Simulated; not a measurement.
## A basis-limit estimate, worked out

An elementary step of C$_{3}$H$_{10}$AlCl, singlet (C₃H₉Al ([CH3][Al]([CH3])[CH3]) + HCl → C₂H₆AlCl ([CH3][Al]([CH3])[Cl]) + CH₄; Al–C, H–Cl broken or loosened, Al–Cl, C–H formed or tightened). “Start” and “end” are the PBE0-D4/def2-TZVP structures reached by relaxing down either side of its saddle point, with the molecules still in contact.

Basis: def2-TZVPP and def2-QZVPP; cores frozen in the correlated methods.

Energies in eV:

| quantity | end | start |
| --- | --- | --- |
| Hartree–Fock, triple zeta (X = 3) | -22340.63287 | -22338.62052 |
| Hartree–Fock, quadruple zeta (X = 4) | -22341.33851 | -22339.32476 |
| MP2 correlation, X = 3 | -22.55046 | -22.76717 |
| MP2 correlation, X = 4 | -24.20107 | -24.39620 |
| CCSD(T) correlation, X = 3 | -25.34354 | -25.59592 |

Task: Work out the step energy at the basis limit: extrapolate Hartree–Fock as E(X) = E∞ + A exp(−7.88 √X) and the MP2 correlation as E(X) = E∞ + B X^−2.97 (the exponents that Neese and Valeev fitted for def2-TZVPP and QZVPP), then add CCSD(T) − MP2 in triple zeta.

Result: Each step is linear, so take the differences first (end − start): Hartree–Fock -2.01235 (X = 3) and -2.01375 (X = 4); MP2 correlation 0.21671 and 0.19513; CCSD(T) correlation 0.25238.
Two points give E∞ = E(4) + w [E(4) − E(3)], with w = 1/(exp(7.88 (2 − √3)) − 1) = 0.1377 for Hartree–Fock and w = 1/((4/3)^2.97 − 1) = 0.7407 for the correlation.
Hartree–Fock: -2.01375 + 0.1377 × (-0.00140) = -2.0139 eV.
MP2 correlation: 0.19513 + 0.7407 × (-0.02158) = 0.1791 eV.
CCSD(T) − MP2: 0.25238 − 0.21671 = 0.0357 eV.
Sum: -2.0139 + 0.1791 + 0.0357 = -1.7991 eV, or -41.49 kcal/mol. Plain CCSD(T) in triple zeta gives -1.7600 eV, so the larger basis shifts the result by -0.0391 eV.

No T1 diagnostic of these runs exceeds 0.010.

Hydrogen chloride, the by-product of chloride precursors, can attack films and sites by steps of this kind.

Labels in which every atom is bracketed show which atoms are joined, not bond orders.

For scale, one of the runs: CCSD(T)/def2-TZVPP, 317 basis functions, launched by `dft run in.yaml --threads 8 --pin off --events-out ev --progress --plain --max-ram 19148MiB`. Hardware: 8 CPU threads of an Arm Neoverse V1, shared host. Wall time 4.2 min; peak host memory 12 GiB.
